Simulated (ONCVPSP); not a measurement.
# Configuration tests for Hf (Z = 72) (ONCV)

hafnium (Hf), optimised norm-conserving Vanderbilt (ONCV), made with ONCVPSP 4.0.1 (PBE, scalar-relativistic). Core [Kr] 4d10 4f14, reference 5s2 5p6 5d2.5 6s1.5. Waves: 5s+6s: rc 1.60 bohr, ncon 4, nbas 8, qcut 6.9 1/bohr, 3 projectors, debl 3 Ha; 5p: rc 1.35 bohr, ncon 4, nbas 8, qcut 5.2 1/bohr, 2 projectors, debl 3.2 Ha; 5d: rc 3.05 bohr, ncon 5, nbas 10, qcut 4.3 1/bohr, 2 projectors, debl 3.8 Ha. Local part: polynomial inside 1.25 bohr (lpopt 5, dvloc0 0 Ha). Core correction: Teter function, fcfact 2.5, rcfact 1.3.

Energies are relative to the spin-unpolarised reference configuration 5s2 5p6 5d2.5 6s1.5; without spin polarisation the order of configurations can differ from experiment. Not all tests gave a result: 1 of 4 tests not solved or not reliable.

```json
{"valence configuration": "5s2 5p6 5d2 6s2", "charge": "0", "ΔE all-electron (eV)": "-1.255", "error AE − PS (meV)": "+5.7"}
{"valence configuration": "5s2 5p6 5d2 6s1", "charge": "+1", "ΔE all-electron (eV)": "6.722", "error AE − PS (meV)": "-0.9"}
{"valence configuration": "5s2 5p6 5d2 6s0", "charge": "+2", "ΔE all-electron (eV)": "20.902", "error AE − PS (meV)": "+0.5"}
```

Levels in the configuration 5s2 5p6 5d2 6s1:

```
level  all-electron (eV)  pseudo (eV)
   5s            -73.944      -73.981
   5p            -42.514      -42.543
   5d             -9.207       -9.205
   6s            -10.975      -10.975
```

Run time: the ONCVPSP run behind this took 6.5 s of wall time on one thread (processor not recorded).
